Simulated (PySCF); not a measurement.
Species: PdCp(SMe)(PH3), C6H11PPdS (singlet state).
Bonds: Pd1–C2, Pd1–C3, Pd1–C4, Pd1–C5, Pd1–C6, Pd1–S12, Pd1–P17, C2–C3, C2–C6, C3–C4, C4–C5, C5–C6, S12–C13. Hydrogens: H7 on C2; H8 on C3; H9 on C4; H10 on C5; H11 on C6; H14, H15, H16 on C13; H18, H19, H20 on P17.

The calculation used PBE0-D3(BJ)/def2-SVP geometry optimisation, gas phase, def2 core potentials past Kr (PySCF 2.14.0).

Task: How far are the bound atoms from Pd1?

Result: 7 atoms: P17 2.217 Å, C2 2.267 Å, S12 2.322 Å, C5 2.335 Å, C4 2.336 Å, C6 2.362 Å, C3 2.363 Å. The nearest atom not counted as bound is H7, at 2.97 Å.

Task: List the angles at Pd1, the widest 15.

Result: 
```
      angle  degrees  distance of the outer atoms (Å)
 C2–Pd1–P17    177.4                             4.48
 C5–Pd1–S12    154.1                             4.54
 C4–Pd1–S12    152.5                             4.52
 C3–Pd1–P17    142.7                             4.34
 C6–Pd1–P17    142.3                             4.33
 C6–Pd1–S12    119.7                             4.05
 C3–Pd1–S12    118.4                             4.02
 C4–Pd1–P17    118.3                             3.91
 C5–Pd1–P17    118.1                             3.90
 C2–Pd1–S12    102.4                             3.58
S12–Pd1–P17     80.2                             2.92
  C2–Pd1–C5     59.4                             2.28
  C2–Pd1–C4     59.4                             2.28
  C3–Pd1–C6     59.2                             2.33
  C4–Pd1–C6     59.0                             2.32
```

Task: Describe the arrangement about Pd1 in numbers.

Result: Angles from 34.8° to 177.4°. Some of the bound atoms are bonded to each other. The Pd–C distances aren't all alike: 2.267 to 2.363 Å.

Task: What are the other bond lengths?

Result: C2–C3, C2–C6 1.434 Å; C3–C4, C5–C6 1.404 Å; C4–C5 1.450 Å; S12–C13 1.814 Å. (A selection.)

Task: Give some angles away from the centre.

Result: Pd1–C2–C3 75.7°, C3–C2–C6 109.0°, Pd1–C3–C2 68.3°, Pd1–C3–C4 71.6°, C2–C3–C4 106.9°, Pd1–C4–C3 73.7°, Pd1–S12–C13 102.2°.

Task: What are the rotational constants (commonest isotopes, rigid rotor)?

Result: A = 1458, B = 802.2, C = 637.1 MHz: an asymmetric top.

Point group: C1 (no symmetry element, even within 0.4 Å). Charge 0, singlet. PBE0-D3(BJ)/def2-SVP frequencies: not computed here.

Time and hardware: the PBE0-D3(BJ)/def2-SVP geometry optimisation behind this (20 atoms in its input) took 16 min of wall time on one thread of Intel Xeon at 2.5 GHz, with a peak memory of 1 GiB. The host was shared, so the time is rough.
